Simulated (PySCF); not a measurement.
CsF, singlet, at a GFN2-xTB geometry of the parent state (the bond here is stretched far beyond the equilibrium length of CsF, so the dipole moment is much larger than that of the molecule at equilibrium) (core potentials on Cs).

PySCF was given this input:
```python
from pyscf import gto, scf

mol = gto.M(
    atom='''
Cs   -0.00000000   -0.00000000   -0.51352531
F     0.00000000    0.00000000    3.13821024
''',
    basis='def2-tzvp',
    ecp={'Cs': 'def2-tzvp'},
    verbose=4,
)

mf = scf.RHF(mol)
mf.kernel()
mf.analyze()
```

Task: What does this run give for the number of basis functions, total energy, nuclear repulsion energy, HOMO-LUMO gap, dipole moment, HOMO energy?

Result: 
| Quantity | Value |
|---|---|
| number of basis functions | 60 |
| total energy | -119.3256 Eh |
| nuclear repulsion energy | 11.7378 Eh |
| HOMO-LUMO gap | 8.09 eV |
| dipole moment | 16.04 D |
| HOMO energy | -8.68 eV |
